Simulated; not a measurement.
Isolated molecules relaxed with PBE0-D4/def2-TZVP; ΔE leaves out vibrations. CCSD(T)/CBS is the MP2 limit (def2-TZVPP, def2-QZVPP) plus CCSD(T) − MP2 in def2-TZVPP, frozen cores. This one scheme is used for every species. DFT in def2-TZVPP. B3LYP here is the variant with VWN-RPA as its local correlation; programs differ in this. One conformer a species, not always the lowest.

`[CH3][Al]([NH2])[SiH2][SiH3]` + NH₃ → `[CH3][Al]([NH2])[NH2]` + `[SiH3][SiH3]`  (cleavage of the Al–Si bond)

| level | ΔE (kcal/mol) | difference from CCSD(T)/CBS |
| --- | --- | --- |
| PBE-D4 | -11.6 | 4.8 |
| r2SCAN-D4 | -15.6 | 0.8 |
| PBE0-D4 | -12.9 | 3.5 |
| B3LYP-D4 | -16.7 | -0.3 |
| ωB97X-V | -16.5 | -0.1 |
| ωB97M-V | -17.6 | -1.2 |
| B2PLYP | -18.0 | -1.6 |
| PBE | -12.3 | 4.1 |
| r2SCAN | -15.9 | 0.5 |
| PBE0 | -13.6 | 2.8 |
| B3LYP | -17.8 | -1.4 |
| HF/def2-TZVPP | -21.2 | -4.8 |
| MP2/def2-TZVPP | -17.7 | -1.3 |
| SCS-MP2/def2-TZVPP | -18.5 | -2.1 |
| CCSD/def2-TZVPP | -17.1 | -0.7 |
| CCSD(T)/def2-TZVPP | -16.1 | 0.3 |
| HF/def2-QZVPP | -21.7 | -5.3 |
| MP2/def2-QZVPP | -18.0 | -1.6 |
| SCS-MP2/def2-QZVPP | -18.9 | -2.5 |
| HF/CBS(def2) | -21.7 | -5.3 |
| MP2/CBS(def2) | -18.0 | -1.6 |
| CCSD/CBS(def2) | -17.4 | -1.0 |
| CCSD(T)/CBS | -16.4 | 0 |

Largest T1 diagnostic among the species: 0.013.

In def2-TZVPP, CCSD(T) changes the Hartree–Fock value by +5.1 kcal/mol (the triples alone add +1.0 kcal/mol) and MP2 changes it by +3.5 kcal/mol. From PBE to PBE0 (25 % exact exchange), in def2-TZVPP and without D4, ΔE moves by −1.3 kcal/mol. The D4 term adds +1.1 kcal/mol with B3LYP and +0.7 kcal/mol with PBE0; it sums over pairs of atoms, weighted by their polarisabilities, and B3LYP, whose exchange is more repulsive, gets the larger term.

CCSD(T)/CBS has its own doubt, a few kJ/mol and more with outer-core shells, so smaller differences from it don't rank the levels.

Wall-clock times of runs on species here (4 to 15 atoms): PBE-D4/def2-TZVPP single point (4 runs), 1.1 to 2.5 s each on 2 threads, plus one NVIDIA H100 GPU for one of the runs; PBE0-D4/def2-TZVP vibrational analysis (3 runs), 7.5 to 95 s each on 2 threads. The processor was AMD EPYC 7R13 (where recorded). Some hosts and some GPUs were shared, so the times are rough. The program was a development build.
